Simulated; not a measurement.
Results of a calculation; reference values are marked as such.
Exchange energies: the exact (Fock) value of the Kohn-Sham orbitals and density-functional approximations, in hartree. Species: Fr [Rn] 7s1; O4+ [He] 2s2; Eu45+ [Ar]. Level of theory: non-relativistic Kohn-Sham, PBE, spin-polarised, spherical densities, point nucleus (a radial shooting solver on a logarithmic mesh with Libxc functionals). Every spin shell is full or empty, so the densities are truly spherical. Functionals are evaluated on that one density, not self-consistently.

[
 {"functional": "exact", "Fr": "-394.333", "O4+": "-5.94578", "Eu45+": "-135.587"},
 {"functional": "LDA", "Fr": "-379.72", "O4+": "-5.1912", "Eu45+": "-126.88"},
 {"functional": "PBE", "Fr": "-392.84", "O4+": "-5.8905", "Eu45+": "-135.09"},
 {"functional": "PBEsol", "Fr": "-387.31", "O4+": "-5.6358", "Eu45+": "-131.80"},
 {"functional": "OPTX", "Fr": "-401.98", "O4+": "-5.9455", "Eu45+": "-136.60"},
 {"functional": "WC", "Fr": "-391.81", "O4+": "-5.7691", "Eu45+": "-134.11"},
 {"functional": "AM05", "Fr": "-380.43", "O4+": "-5.3500", "Eu45+": "-127.87"},
 {"functional": "B86b", "Fr": "-394.15", "O4+": "-5.9415", "Eu45+": "-135.83"},
 {"functional": "G96", "Fr": "-396.01", "O4+": "-5.9393", "Eu45+": "-136.22"},
 {"functional": "revTPSS", "Fr": "-390.64", "O4+": "-5.9642", "Eu45+": "-134.70"},
 {"functional": "SCAN", "Fr": "-394.37", "O4+": "-5.9243", "Eu45+": "-135.98"},
 {"functional": "MS2", "Fr": "-391.55", "O4+": "-5.9793", "Eu45+": "-135.37"}
]

Run times: 3 timed runs behind this needed 0.1 to 0.35 s of wall time each, on one thread (processor not recorded).
